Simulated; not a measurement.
The numbers below are computed, except where a source is named.
Correlation energies from several functionals, in hartree. Species: No2+ [Rn] 5f14; Tb4+ [Xe] 4f7. Code: a radial shooting solver on a logarithmic mesh with Libxc functionals. Model: non-relativistic Kohn-Sham, r2SCAN, spin-polarised, spherical densities, point nucleus; meta-GGA in the generalised Kohn-Sham scheme. Every spin shell is full or empty, so the densities are truly spherical. Functionals are evaluated on that one density, not self-consistently.

functional     No2+     Tb4+
PW92        -10.914  -6.2280
VWN5        -10.956  -6.2546
PBE         -6.5866  -3.5473
P86         -7.3627  -4.0045
AM05        -10.342  -5.8397
OP (B88)    -5.5391  -3.1732
revTPSS     -6.6275  -3.5814
SCAN        -6.6421  -3.5663
r2SCAN      -6.6455  -3.5833

Of two timed runs behind this, the shorter took 0.17 s of wall time and the longer 0.23 s, on one thread (processor not recorded).
